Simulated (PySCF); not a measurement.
The aim was a calculation of CH$_{5}$N, charge +1, doublet, at a GFN2-xTB geometry (a state made from the parent by changing its charge; the spin is typed, not shown lowest) with B3LYP/def2-SVP, IEF-PCM(water) in PySCF.

Here is a job for PySCF.
```python
from pyscf import gto, scf, dft, solvent

mol = gto.Mole()
mol.atom = '''
    C    -0.669206    0.087840    0.002323
    N     0.687021   -0.111315   -0.014297
    H    -1.224626   -0.712518   -0.487897
    H    -0.942811    1.079228   -0.425973
    H    -1.045985    0.254503    1.037411
    H     1.100847   -0.931003   -0.447075
    H     1.318665    0.561957    0.409675
'''
mol.basis = 'def2-svp'
mol.charge = 1
mol.spin = 1
mol.verbose = 4
mol.build()

mf = dft.UKS(mol)
mf.xc = 'b3lyp'
mf.PCM()
mf.kernel()
```

What the program printed (banner, timings and long lists left out):

```
PySCF version 2.14.0

[INPUT] verbose = 4
[INPUT] num. atoms = 7
[INPUT] num. electrons = 17
[INPUT] charge = 1
[INPUT] spin (= nelec alpha-beta = 2S) = 1
[INPUT] symmetry False subgroup None
[INPUT] Mole.unit = angstrom
[INPUT] Symbol           X                Y                Z      unit          X                Y                Z       unit  Magmom
[INPUT]  1 C     -0.669206000000   0.087840000000   0.002323000000 AA   -1.264616060916   0.165993542782   0.004389833787 Bohr   0.0
[INPUT]  2 N      0.687021000000  -0.111315000000  -0.014297000000 AA    1.298281531825  -0.210354863556  -0.027017414403 Bohr   0.0
[INPUT]  3 H     -1.224626000000  -0.712518000000  -0.487897000000 AA   -2.314207745022  -1.346463878823  -0.921991706997 Bohr   0.0
[INPUT]  4 H     -0.942811000000   1.079228000000  -0.425973000000 AA   -1.781654577227   2.039445345962  -0.804972306459 Bohr   0.0
[INPUT]  5 H     -1.045985000000   0.254503000000   1.037411000000 AA   -1.976625180403   0.480940967880   1.960422668611 Bohr   0.0
[INPUT]  6 H      1.100847000000  -0.931003000000  -0.447075000000 AA    2.080299335049  -1.759340691148  -0.844849307140 Bohr   0.0
[INPUT]  7 H      1.318665000000   0.561957000000   0.409675000000 AA    2.491915700050   1.061944823782   0.774173550081 Bohr   0.0

nuclear repulsion = 42.9616631412144
number of shells = 27
number of NR pGTOs = 83
number of NR cGTOs = 53
basis = def2-svp
ecp = {}

******** <class 'pyscf.dft.uks.UKS'> ********
method = UKS
initial guess = minao
damping factor = 0
level_shift factor = 0
DIIS = <class 'pyscf.scf.diis.CDIIS'>
diis_start_cycle = 1
diis_space = 8
diis_damp = 0
SCF conv_tol = 1e-09
SCF conv_tol_grad = None
SCF max_cycles = 50
direct_scf = True
direct_scf_tol = 1e-13
number electrons alpha = 9  beta = 8
XC library pyscf.dft.libxc version 7.1.2
    S. Lehtola, C. Steigemann, M. J. T. Oliveira, and M. A. L. Marques,  SoftwareX 7, 1–5 (2018)
XC functionals = b3lyp
    P. J. Stephens, F. J. Devlin, C. F. Chabalowski, and M. J. Frisch,  J. Phys. Chem. 98, 11623 (1994)
radial grids:
    Treutler-Ahlrichs [JCP 102, 346 (1995); DOI:10.1063/1.469408] (M4) radial grids

becke partition: Becke, JCP 88, 2547 (1988); DOI:10.1063/1.454033
pruning grids: <function nwchem_prune>
grids dens level: 3
symmetrized grids: False
atomic radii adjust function: <function treutler_atomic_radii_adjust>
small_rho_cutoff = 0
Set gradient conv threshold to 3.16228e-05
tot grids = 77064
init E= -95.8176870177429

cycle= 1 E= -95.448669586136  delta_E= 0.369  |g|= 0.146  |ddm|= 1.67
cycle= 2 E= -95.4464555305872  delta_E= 0.00221  |g|= 0.179  |ddm|= 0.305
cycle= 3 E= -95.4613078686724  delta_E= -0.0149  |g|= 0.031  |ddm|= 0.137
cycle= 4 E= -95.461752540853  delta_E= -0.000445  |g|= 0.00724  |ddm|= 0.0249
cycle= 5 E= -95.4617841437529  delta_E= -3.16e-05  |g|= 0.00349  |ddm|= 0.00867
cycle= 6 E= -95.461791579416  delta_E= -7.44e-06  |g|= 0.00105  |ddm|= 0.00405
cycle= 7 E= -95.4617923818877  delta_E= -8.02e-07  |g|= 0.000186  |ddm|= 0.00131
cycle= 8 E= -95.4617924112457  delta_E= -2.94e-08  |g|= 4.07e-05  |ddm|= 0.000269
cycle= 9 E= -95.4617924126513  delta_E= -1.41e-09  |g|= 1.16e-05  |ddm|= 6.37e-05
cycle= 10 E= -95.4617924127504  delta_E= -9.91e-11  |g|= 2.04e-06  |ddm|= 1.53e-05
Extra cycle  E= -95.4617924127529  delta_E= -2.5e-12  |g|= 1.19e-06  |ddm|= 3.01e-06
converged SCF energy = -95.4617924127529  <S^2> = 0.75439106  2S+1 = 2.0043863
```

Task: Diagnose this run.

Result: mf.PCM() returns a new object, which wasn't kept. The run ends without an error, but with the wrong result: -95.46179 Eh against -95.57665 Eh for the correct input (72.1 kcal/mol). Mend: mf = mf.PCM().
```diff
 mf.xc = 'b3lyp'
-mf.PCM()
+mf = mf.PCM()
+mf.with_solvent.method = 'IEF-PCM'
+mf.with_solvent.eps = 78.3553
 mf.kernel()
```
